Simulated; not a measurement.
Results of a calculation; reference values are marked as such.
Bi+, configuration [Xe] 4f14 5d9 6s2 6p2 5f1 (not the ground configuration).

Level of theory: non-relativistic Kohn-Sham, RPBE, spin-polarised, spherical densities, point nucleus; open shells are filled with parallel spins first (spin-orbit coupling, left out, can overturn this in heavy ions); relativity is left out, which matters for an element this heavy (a radial shooting solver on a logarithmic mesh with Libxc functionals).

Energy parts (eV):
| part | energy |
|---|---|
| total | -546891.61 |
| kinetic | 546767.82 |
| electron-nucleus | -1299516.43 |
| Hartree | 215912.75 |
| exchange-correlation | -10055.75 |

Orbitals (lengths in bohr, moments of r in powers of bohr; <r^-3> diverges for s and p1/2; r(90%) holds 90 % of the orbital's charge):
1s up: occ. 1; eigenvalue (eV) -81044.41; r(90%) 0.0324
1s down: occ. 1; eigenvalue (eV) -81044.38; r(90%) 0.0324
2s up: occ. 1; eigenvalue (eV) -13712.88; r(90%) 0.117
2s down: occ. 1; eigenvalue (eV) -13712.73; r(90%) 0.117
2p up: occ. 3; eigenvalue (eV) -13212.00; r(90%) 0.104; <r^-3> 20370
2p down: occ. 3; eigenvalue (eV) -13211.87; r(90%) 0.104; <r^-3> 20370
3s up: occ. 1; eigenvalue (eV) -3302.967; r(90%) 0.280
3s down: occ. 1; eigenvalue (eV) -3302.890; r(90%) 0.280
3p up: occ. 3; eigenvalue (eV) -3064.145; r(90%) 0.272; <r^-3> 4493
3p down: occ. 3; eigenvalue (eV) -3064.062; r(90%) 0.272; <r^-3> 4493
3d up: occ. 5; eigenvalue (eV) -2618.783; r(90%) 0.246; <r^-3> 806.5
3d down: occ. 5; eigenvalue (eV) -2618.668; r(90%) 0.246; <r^-3> 806.5
4s up: occ. 1; eigenvalue (eV) -757.0679; r(90%) 0.599
4s down: occ. 1; eigenvalue (eV) -756.9381; r(90%) 0.599
4p up: occ. 3; eigenvalue (eV) -651.6654; r(90%) 0.609; <r^-3> 1090
4p down: occ. 3; eigenvalue (eV) -651.5239; r(90%) 0.609; <r^-3> 1090
4d up: occ. 5; eigenvalue (eV) -456.9590; r(90%) 0.631; <r^-3> 175.3
4d down: occ. 5; eigenvalue (eV) -456.7900; r(90%) 0.630; <r^-3> 175.3
4f up: occ. 7; eigenvalue (eV) -192.4157; r(90%) 0.680; <r^-3> 40.74
4f down: occ. 7; eigenvalue (eV) -192.2163; r(90%) 0.679; <r^-3> 40.77
5s up: occ. 1; eigenvalue (eV) -144.0806; r(90%) 1.31
5s down: occ. 1; eigenvalue (eV) -143.1972; r(90%) 1.31
5p up: occ. 3; eigenvalue (eV) -107.9415; r(90%) 1.41; <r^-3> 211.3
5p down: occ. 3; eigenvalue (eV) -107.0229; r(90%) 1.41; <r^-3> 211.9
5d up: occ. 5; eigenvalue (eV) -48.4539; r(90%) 1.76; <r^-3> 24.33
5d down: occ. 4; eigenvalue (eV) -47.3995; r(90%) 1.75; <r^-3> 24.53
6s up: occ. 1; eigenvalue (eV) -24.6180; r(90%) 3.22
6s down: occ. 1; eigenvalue (eV) -22.6239; r(90%) 3.24
6p up: occ. 2; eigenvalue (eV) -16.5386; r(90%) 3.76; <r^-3> 25.35
6p down: occ. 0; eigenvalue (eV) -14.5485; r(90%) 3.88; <r^-3> 24.97
7s up: occ. 0; eigenvalue (eV) -6.2960; r(90%) 7.86
6d up: occ. 0; eigenvalue (eV) -6.2739; r(90%) 6.14; <r^-3> 1.713
7p up: occ. 0; eigenvalue (eV) -4.6073; r(90%) 9.44; <r^-3> 3.636
5f up: occ. 1; eigenvalue (eV) -2.5388; r(90%) 10.5; <r^-3> 0.1253

The highest occupied level is 5f up at -2.539 eV. The configuration is held as typed, so some empty levels lie below it. Virial ratio -V/T = 2.00023.

Run time: the run behind this took 0.36 s (wall time) on one thread (processor not recorded).
